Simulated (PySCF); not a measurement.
Precursor series metal swap MX4 CH3. Isolated molecules, 0 K electronic values unless said otherwise. One relaxed conformer stands for each flexible species; it need not be the lowest.

Calculation: TPSSh-D3(BJ)/def2-TZVP // TPSS-D3(BJ)/def2-SVP run with PySCF 2.14.0. 

| species | HOMO (eV) | mean distance from the central atom to its bonded neighbours (Å) | charge on the central atom (Mulliken) (e) |
|---|---|---|---|
| M = Zr ([Zr(CH3)4]) | -6.72 | 2.233 | 1.47 |
| M = Hf ([Hf(CH3)4]) | -6.70 | 2.231 | 1.34 |
| M = Nb, oxo ([Nb(=O)(CH3)3]) | -7.35 | 2.054 | 1.39 |
| M = Ta, oxo ([Ta(=O)(CH3)3]) | -7.38 | 2.063 | 1.30 |
| M = Mo, dioxo ([Mo(=O)2(CH3)2]) | -7.87 | 1.907 | 1.46 |
| M = W, dioxo | -7.93 | 1.925 | 1.34 |
